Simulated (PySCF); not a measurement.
C₂H₆Al₂F₄O₂, neutral, multiplicity 1. Atoms are numbered in the order given.

```xyz
16

Al     0.0000     0.0000     1.3799
Al     0.0000     0.0000    -1.3799
O     -0.3989    -1.1388     0.0000
C     -0.4220    -2.5723     0.0000
H      0.0985    -2.9447     0.8940
H     -1.4633    -2.9255     0.0000
H      0.0985    -2.9447    -0.8940
F      1.2874    -0.5975     2.2462
F     -1.2874     0.5975     2.2462
O      0.3989     1.1388     0.0000
C      0.4220     2.5723     0.0000
H     -0.0985     2.9447    -0.8940
H     -0.0985     2.9447     0.8940
H      1.4633     2.9255     0.0000
F      1.2874    -0.5975    -2.2462
F     -1.2874     0.5975    -2.2462
```

Geometry: B3LYP-D3(BJ)/def2-SVP. The isomer is the one that the SMILES or the coordinates give; other isomers of the formula were not compared. One conformer was computed; it need not be the lowest.

Level of theory: PySCF with PBE0/def2-SVP.

ESP charges are fitted to the potential on shells at 1.4 to 2.0 van der Waals radii. Atomic charges (e):

```csv
atom,IAO,Löwdin,meta-Löwdin,Mulliken,ESP fit
Al1,1.47,0.44,1.31,1.10,1.27
Al2,1.47,0.44,1.31,1.10,1.27
O3,-0.64,-0.19,-0.60,-0.66,___
C4,-0.18,0.10,-0.07,0.14,-0.31
H5,0.16,0.04,0.12,0.08,___
H6,0.16,0.04,0.12,0.08,___
H7,0.16,0.04,0.12,0.08,___
F8,-0.56,-0.23,-0.50,-0.40,___
F9,-0.56,-0.23,-0.50,-0.40,___
O10,-0.64,-0.19,-0.60,-0.66,___
C11,-0.18,0.10,-0.07,0.14,-0.31
H12,0.16,0.04,0.12,0.08,___
H13,0.16,0.04,0.12,0.08,___
H14,0.16,0.04,0.12,0.08,___
F15,-0.56,-0.23,-0.50,-0.40,___
F16,-0.56,-0.23,-0.50,-0.40,___
```

**Question.** Some entries are withheld; supply them. (The exact figures need the calculation; the answer reports its results.)

**Answer.** 
- O3, ESP fit: -0.50
- H5, ESP fit: 0.17
- H6, ESP fit: 0.17
- H7, ESP fit: 0.17
- F8, ESP fit: -0.48
- F9, ESP fit: -0.48
- O10, ESP fit: -0.50
- H12, ESP fit: 0.17
- H13, ESP fit: 0.17
- H14, ESP fit: 0.17
- F15, ESP fit: -0.48
- F16, ESP fit: -0.48
